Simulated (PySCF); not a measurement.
cis-Sn(NCMe)2F4, C4H6F4N2Sn.
Bonds: Sn1–N2, Sn1–F8, Sn1–N9, Sn1–F15, Sn1–F16, Sn1–F17, N2–C3, C3–C4, N9–C10, C10–C11. Hydrogens: H5, H6, H7 on C4; H12, H13, H14 on C11.

Level of theory: PBE0-D3(BJ)/def2-SVP geometry optimisation, gas phase, def2 core potentials past Kr in PySCF 2.14.0.

Problem. How far are the bound atoms from Sn1?

Solution. 6 atoms: F16 1.928 Å, F17 1.929 Å, F8 1.934 Å, F15 1.936 Å, N9 2.358 Å, N2 2.362 Å. The nearest atom not counted as bound is C3, at 3.32 Å.

Problem. List the angles at Sn1.

Solution. 
| angle | degrees | distance of the outer atoms (Å) |
| --- | --- | --- |
| N2–Sn1–F8 | 174.8 | 4.29 |
| N9–Sn1–F15 | 174.7 | 4.29 |
| F16–Sn1–F17 | 152.3 | 3.74 |
| F8–Sn1–F15 | 103.3 | 3.03 |
| F8–Sn1–F16 | 98.7 | 2.93 |
| F8–Sn1–F17 | 98.6 | 2.93 |
| F15–Sn1–F17 | 98.5 | 2.93 |
| F15–Sn1–F16 | 98.5 | 2.93 |
| N2–Sn1–N9 | 92.8 | 3.42 |
| F8–Sn1–N9 | 82.0 | 2.83 |
| N2–Sn1–F15 | 81.9 | 2.84 |
| N9–Sn1–F16 | 81.1 | 2.80 |
| N2–Sn1–F16 | 80.7 | 2.80 |
| N2–Sn1–F17 | 80.2 | 2.78 |
| N9–Sn1–F17 | 80.1 | 2.78 |

Problem. Describe the arrangement about Sn1 in numbers.

Solution. The three widest angles are 174.8°, 174.7° and 152.3°, the others run from 80.1° to 103.3°.

Problem. What are the other bond lengths?

Solution. N2–C3, N9–C10 1.153 Å; C3–C4, C10–C11 1.445 Å. (A selection.)

Problem. Give some angles away from the centre.

Solution. Sn1–N2–C3 138.7°, N2–C3–C4 178.4°, Sn1–N9–C10 142.2°, N9–C10–C11 178.7°.

Problem. What are the rotational constants (commonest isotopes, rigid rotor)?

Solution. A = 1271, B = 469.5, C = 420.8 MHz: an asymmetric top.

Charge 0, singlet. Not checked by PBE0-D3(BJ)/def2-SVP frequencies.

Run time: the PBE0-D3(BJ)/def2-SVP geometry optimisation behind this (17 atoms in its input) needed 13 min of wall time on one thread of Arm Neoverse V1, with a peak memory of 0.98 GiB. The host was shared with other jobs.
